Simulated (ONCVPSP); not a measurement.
Configuration tests for Sr (ONCV)

ONCVPSP 4.0.1 input, shortened (lines: element, Z, core and valence counts, functional; n l f; lmax; l rc ep ncon nbas qcut; lloc lpopt rc5 dvloc0; l nproj debl; icmod fcfact rcfact), PBEsol, scalar-relativistic:

```
  Sr 38.00    6    3  -116133      upf
    1    0    2.00
    2    0    2.00
    2    1    6.00
    3    0    2.00
    3    1    6.00
    3    2   10.00
    4    0    2.00
    4    1    6.00
    5    0    1.50
    3
    0    1.95    0.00    5    8    6.40
    1    1.75    0.00    4    9    5.60
    2    1.70    0.05    4    8    5.10
    3    1.95    0.47    3    7    6.50
    4    5    1.10    6.00
    0    2    1.30
    1    3    2.30
    2    1    2.70
    3    2    3.30
    3    1.75    1.65
```

Energies are relative to the spin-unpolarised reference configuration 4s2 4p6 5s1.5; without spin polarisation the order of configurations can differ from experiment.

```json
{"valence configuration": "4s2 4p6 5s2", "charge": "0", "ΔE all-electron (eV)": "-2.346", "error AE − PS (meV)": "+0.1"}
{"valence configuration": "4s2 4p6 5s1", "charge": "+1", "ΔE all-electron (eV)": "3.550", "error AE − PS (meV)": "-0.2"}
{"valence configuration": "4s2 4p6 5s0", "charge": "+2", "ΔE all-electron (eV)": "14.445", "error AE − PS (meV)": "-1.3"}
{"valence configuration": "4s2 4p6 4d1 5s0", "charge": "+1", "ΔE all-electron (eV)": "5.285", "error AE − PS (meV)": "-3.4"}
```

Levels in the configuration 4s2 4p6 4d1 5s0:

| level | all-electron (eV) | pseudo (eV) |
| --- | --- | --- |
| 4s | -45.126 | -45.143 |
| 4p | -27.159 | -27.168 |
| 4d | -5.496 | -5.496 |

The ONCVPSP run behind this needed 3.9 s on one thread (processor not recorded).
